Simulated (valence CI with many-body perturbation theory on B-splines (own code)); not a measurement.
Results of a calculation; reference values are marked as such.
# Basis-set convergence for Pa⁷⁰⁺

Method: configuration interaction combined with many-body perturbation theory (CI+MBPT): three valence electrons over a frozen Dirac-Fock core [Ar], radial functions for each j: 7 s, 7 p, 8 d, 6 f, 4 g, 1 h, with the one-electron correlation potential Σ1 (screened to all orders), the two-electron term Σ2, the three-electron term Σ3, Breit, model QED; selected single and double excitations, second order for the rest, scaled by the run's own slope (own B-spline code, finite nucleus).

The last digits are not significant, and no measured levels were compared; by estimate large intervals hold to a few tenths of a per cent, small ones and those within an open d or f shell to about a per cent. The list stops below the first excitations out of the core. Only levels of the ground parity were solved; by the run's estimate the other parity begins above the list, which can be wrong where configurations are misplaced.

The reference run has the lowest level (3d3/2^3) J=3/2 and an ionisation energy of 8589.68 eV. Its largest variational space holds 4348 state functions.

Levels are named by their leading jj configuration (3d3/2^4 stands for four electrons in 3d with j = 3/2), which in mixed levels can hold well under half, so a name can repeat and another be missing. Letters in brackets count levels of one name in rising energy.

Changed runs:
A. basis 6 s, 6 p, 5 d, 5 f, 1 g
B. basis 5 s, 5 p, 4 d, 4 f

Excitation energies of the reference run in cm⁻¹, and shifts in cm⁻¹:

| Level | Reference | A | B |
| --- | --- | --- | --- |
| (3d3/2^2 3d5/2) J=5/2 [a] | 1488330 | -254 | -455 |
| (3d3/2^2 3d5/2) J=3/2 | 1551000 | -154 | -160 |
| (3d3/2^2 3d5/2) J=9/2 | 1579940 | +87 | +291 |
| (3d3/2^2 3d5/2) J=7/2 | 1592590 | +36 | +159 |
| (3d3/2^2 3d5/2) J=1/2 | 1607800 | -5.4 | +152 |
| (3d3/2^2 3d5/2) J=5/2 [b] | 1871090 | +292 | +703 |
| Ionisation energy (eV) | 8589.68 | -0.07 | -0.11 |

Cost: 3 timed runs behind this needed 14 to 17 s of wall time each, on one thread of Arm Neoverse V1. The hosts were shared, so the times are rough.
